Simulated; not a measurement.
Species: neutral cobalt. Configuration: [Ar] 3d6.75 4s2 5s0.25 (fractional occupations, a model configuration).

Calculated with a radial shooting solver on a logarithmic mesh with Libxc functionals: scalar-relativistic Kohn-Sham, PBEsol, spin-unpolarised, spherical densities, point nucleus.

Energy parts (eV):
| part | energy |
|---|---|
| total | -37873.318 |
| kinetic | 38358.317 |
| electron-nucleus | -90696.636 |
| Hartree | 16041.577 |
| exchange-correlation | -1576.576 |

Orbitals (lengths in bohr, moments of r in powers of bohr; r(max) is where P^2 peaks):
orbital  occ.  eigenvalue (eV)   r(max)
1s          2        -7588.409  0.03681
2s          2        -901.0781   0.2133
2p          6        -772.4430   0.1720
3s          2        -104.9640   0.6685
3p          6         -68.2970   0.6778
3d       6.75         -10.8176   0.6644
4s          2          -6.8683    2.260
5s       0.25          -0.6971    10.02

The highest occupied level is 5s at -0.697 eV. Summed over all electrons, <r^2> = 68.47 bohr^2, which gives a Langevin (diamagnetic) susceptibility term of -54.2 x 10^-6 cm^3/mol. The density falls to 0.001 e/bohr^3 at r = 4.27 bohr.

Run time: the run behind this took 0.13 s of wall time on one thread (processor not recorded).
